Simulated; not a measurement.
Correlation energies from several functionals, in hartree. Species: Rf4+ [Rn] 5f14; Be [He] 2s2; I42+ [Ne] 3s1; S15+ 1s1. Calculated with a radial shooting solver on a logarithmic mesh with Libxc functionals: non-relativistic Kohn-Sham, exchange-only B88, spin-polarised, spherical densities, point nucleus. Every spin shell is full or empty, so the densities are truly spherical. Functionals are evaluated on that one density, not self-consistently.

| functional | Rf4+ | Be | I42+ | S15+ |
|---|---|---|---|---|
| PW92 | -11.042 | -0.22383 | -1.3897 | -0.056439 |
| PZ | -11.057 | -0.22356 | -1.3934 | -0.057034 |
| Wigner | -5.4701 | -0.18329 | -0.57503 | 0 |
| PBE | -6.6517 | -0.084758 | -0.46152 | -0.0061052 |
| PBEsol | -7.3969 | -0.10380 | -0.55634 | -0.0087006 |
| LYP | -5.6488 | -0.094907 | -0.55585 | 0 |
| P86 | -7.4371 | -0.092767 | -0.80162 | -0.017496 |
| PW91 | -7.1164 | -0.093521 | -0.57217 | -0.0099087 |
| OP (B88) | -5.5854 | -0.099352 | -0.53321 | 0 |
| TPSS | -6.6483 | -0.086339 | -0.46361 | 0 |
| SCAN | -6.7076 | -0.083086 | -0.46905 | 0 |
| r2SCAN | -6.7070 | -0.083267 | -0.47415 | 0 |

Cost: 4 timed runs behind this took 0.07 to 0.47 s of wall time each, on one thread (processor not recorded).
